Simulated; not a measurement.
C₂H₅BrSi (`C=C[SiH2]Br`). Charge 0, multiplicity 1.

```csv
atom,x (Å),y (Å),z (Å)
C1,1.001,0.298,1.183
C2,0.150,-0.498,0.541
Si3,-0.828,0.093,-0.911
Br4,-0.284,-1.077,-2.728
H5,1.165,1.327,0.874
H6,1.572,-0.039,2.044
H7,0.027,-1.524,0.884
H8,-2.286,-0.099,-0.717
H9,-0.516,1.519,-1.170
```

Q: List the harmonic frequencies (cm⁻¹, unscaled) at PBE0-D4/def2-TZVP. (Best estimate.)

A: the program gave: 74, 159, 264, 408, 509, 588, 694, 738, 845, 939, 1010, 1023, 1042, 1289, 1442, 1669, 2237, 2247, 3133, 3155, 3218.

Q: Is this a minimum?

A: Yes, all 21 modes are real.

Q: Give the ideal-gas thermochemistry at 298.15 K and 1 bar (rigid rotor, harmonic oscillator; point group C1, symmetry number 1).

A: Zero-point energy 159.6 kJ/mol; H(298) − E = 177.4 kJ/mol; entropy 331.7 J/(mol·K), of which translation 170.2, rotation 113.5, vibration 47.9; G(298) − E = 78.5 kJ/mol. Modes under 100 cm⁻¹ are hindered rotations or soft bends, so the harmonic entropy is rough.

Q: Rotational constants (cm⁻¹)?

A: 0.347, 0.04911, 0.04559.

Wall-clock times of runs on this molecule (9 atoms): PBE0-D4/def2-TZVP relaxation, 18 s; PBE0-D4/def2-TZVP vibrational analysis, 88 s. They ran on 4 threads of Intel Xeon at 2.6 GHz. The hosts were shared with other jobs. The program was a development build.
